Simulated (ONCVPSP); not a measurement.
## How hard is this Rh (Z = 45) ONCV potential?

| Quantity | Value |
| --- | --- |
| Element | rhodium (Rh) |
| Generator | ONCVPSP 4.0.1 |
| Type | optimised norm-conserving Vanderbilt (ONCV) |
| Functional | PBE |
| Relativity | fully relativistic |
| Frozen core | [Ar] 3d10 |
| Valence charge | 17 |
| Reference configuration | 4s2 4p6 4d8.5 5s0.5 |
| Partial waves | 4s+5s: rc 1.70 bohr, ncon 4, nbas 7, qcut 7.8 1/bohr, 2 projectors; 4p: rc 1.60 bohr, ncon 4, nbas 8, qcut 10.9 1/bohr, 1 projector; 4d: rc 2.15 bohr, ncon 4, nbas 8, qcut 8.2 1/bohr, 1 projector |
| Local potential | polynomial inside 1.15 bohr (lpopt 2, dvloc0 0 Ha) |
| Core correction | polynomial model core, fcfact 0.2 |

Open shells are filled in proportion to 2j + 1.

Problem. For each optimised wave give the share of its norm inside rc, the residual kinetic energy above qcut (Ha) and the cutoffs (Ha) for errors of 10, 1, 0.1 and 0.01 mHa per electron.

Solution.

```tsv
wave	norm inside rc	residual KE	10 mHa	1 mHa	0.1 mHa	0.01 mHa
4s	0.968	6.6e-07	14.4	19.9	23.9	26.8
5s	0.056	1.2e-06	5.8	17.9	23.2	27.0
4p j=3/2	0.893	1.5e-08	12.3	29.2	37.2	43.5
4p j=1/2	0.909	1.5e-08	12.7	28.1	36.6	43.1
4d j=5/2	0.785	2.4e-08	16.7	21.1	24.8	27.7
4d j=3/2	0.797	2.2e-08	16.9	21.2	24.9	27.9
```

The occupied waves need 29 Ha and 37 Ha for 1 and 0.1 mHa. 1 of 4 tests not solved or not reliable.

Run time: the ONCVPSP run behind this took 5.2 s (wall time) on one thread (processor not recorded).
